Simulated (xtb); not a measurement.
The xtb input, for the p-xylene anion held in a sextet (five unpaired electrons), a highly excited state and not its doublet ground state:
```
$ xtb mol.xyz --gfn 1 --chrg -1 --uhf 5 --json

# file mol.xyz
18

C      2.91968377     0.09169593     0.07844801
C      1.42264823     0.03015160     0.05995341
C      0.69035620     0.65414483    -1.03610112
C     -0.68919233     0.59633661    -1.04766472
C     -1.42259562    -0.03126967    -0.06062509
C     -2.91978473    -0.08955007    -0.07715889
C     -0.69030277    -0.65528061     1.03541880
C      0.68923555    -0.59725524     1.04711285
H      3.36046027    -0.37049658    -0.81732865
H      3.28828177     1.12815315     0.10699217
H      3.32006758    -0.42760933     0.95232108
H      1.24037784     1.15406800    -1.82650014
H     -1.22498591     1.06829562    -1.87529669
H     -3.29007885    -1.12549698    -0.08139276
H     -3.35991395     0.39442598     0.80770058
H     -3.31926007     0.41044532    -0.96263240
H     -1.24027005    -1.15635911     1.82512375
H      1.22503158    -1.06926625     1.87471358
```

Task: Predict the partial charges in atom order from xtb 6.7.1 with GFN1-xTB.

Result: C1 -0.05, C2 -0.04, C3 -0.08, C4 -0.07, C5 -0.04, C6 -0.05, C7 -0.08, C8 -0.07, H9 -0.07, H10 -0.07, H11 -0.08, H12 -0.02, H13 -0.02, H14 -0.07, H15 -0.07, H16 -0.08, H17 -0.02, H18 -0.02

Task: Estimate the total energy that GFN1-xTB returns for this input.

Result: -22.008431 Ha
